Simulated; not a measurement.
Calculated with an electronic-structure code (gas phase, PBE0-D4/def2-TZVP geometries, no zero-point term in ΔE). CCSD(T)/CBS is the MP2 limit (def2-TZVPP, def2-QZVPP) plus CCSD(T) − MP2 in def2-TZVPP, frozen cores. This one scheme is used for every species. Functionals use def2-TZVPP. Each species was taken in one conformer, which may not be the lowest.

`N=C[SiH2][SiH2]N` + NH₃ → `N[SiH2][SiH2]N` + `C=N`  (ligand exchange at the Si–C bond)

`N=C[SiH2][SiH2]N`:

Z-matrix (Å, degrees):
```
Si
C 1 1.900
Si 1 2.343 2 108.5
H 1 1.492 2 107.4 3 -122.7
H 1 1.491 2 106.9 3 122.9
N 2 1.271 1 119.8 3 -10.1
H 2 1.101 1 119.0 3 170.4
N 3 1.717 1 106.0 2 42.6
H 3 1.490 1 110.7 2 161.3
H 3 1.498 1 107.8 2 -83.1
H 6 1.022 2 111.8 1 -179.4
H 8 1.007 3 120.7 1 173.7
H 8 1.012 3 115.2 1 -46.0
```

NH₃:

Z-matrix (Å, degrees):
```
N
H 1 1.013
H 1 1.013 2 107.1
H 1 1.013 2 107.1 3 -114.5
```

`N[SiH2][SiH2]N`:

Cartesian coordinates in Å:
```
N 1.266 -1.084 0.819
Si -0.462 -1.003 0.845
Si -0.986 0.734 -0.650
N 0.547 1.421 -1.064
H 1.724 -1.024 -0.077
H 1.753 -1.724 1.428
H -1.180 -2.261 0.467
H -0.882 -0.699 2.242
H -1.979 1.675 -0.041
H -1.615 0.236 -1.905
H 1.210 1.568 -0.319
H 0.604 2.161 -1.746
```

`C=N`:

Z-matrix (Å, degrees):
```
C
N 1 1.261
H 1 1.096 2 124.9
H 1 1.092 2 118.8 3 -180.0
H 2 1.021 1 111.0 3 -0.0
```

```tsv
species	PBE energy (Eh)
`N=C[SiH2][SiH2]N`	-730.99305
NH₃	-56.51059
`N[SiH2][SiH2]N`	-692.96933
`C=N`	-94.54683
```

(1) Work out ΔE.

Largest T1 diagnostic among the species: 0.013.

Results:

(1) ΔE = (-692.96933) + (-94.54683) − (-730.99305) − (-56.51059) = -0.01252 Eh = -32.9 kJ/mol. CCSD(T)/CBS gives -37.6 kJ/mol.

In def2-TZVPP, CCSD(T) changes the Hartree–Fock value by +16.1 kJ/mol (the triples alone add +3.1 kJ/mol) and MP2 changes it by +14.2 kJ/mol. From PBE to PBE0 (25 % exact exchange), in def2-TZVPP and without D4, ΔE moves by −4.3 kJ/mol. The D4 term adds +4.5 kJ/mol with B3LYP and +2.7 kJ/mol with PBE0; it sums over pairs of atoms, weighted by their polarisabilities, and B3LYP, whose exchange is more repulsive, gets the larger term.

B3LYP here is the variant with VWN-RPA as its local correlation; programs differ in this.

Wall-clock times of runs on species here (4 to 13 atoms): PBE0-D4/def2-TZVPP single point (4 runs), 0.46 to 3.9 s each on 2 to 4 threads; PBE0-D4/def2-TZVP vibrational analysis (3 runs), 7.5 to 68 s each on 2 to 4 threads; PBE0-D4/def2-TZVP relaxation (4 runs), 2.4 to 45 s each on 2 to 4 threads; CCSD(T)/def2-QZVPP single point (2 runs), 10 to 21 s each on 2 threads; CCSD(T)/def2-TZVPP single point (4 runs), 1.6 s to 3.9 min each on 2 to 4 threads; MP2/def2-QZVPP single point (2 runs), 11 to 31 s each on 4 threads. They ran on various AMD EPYC, Arm Neoverse and Intel Xeon processors (where recorded). Some hosts were shared, so the times are rough. The program was a development build.
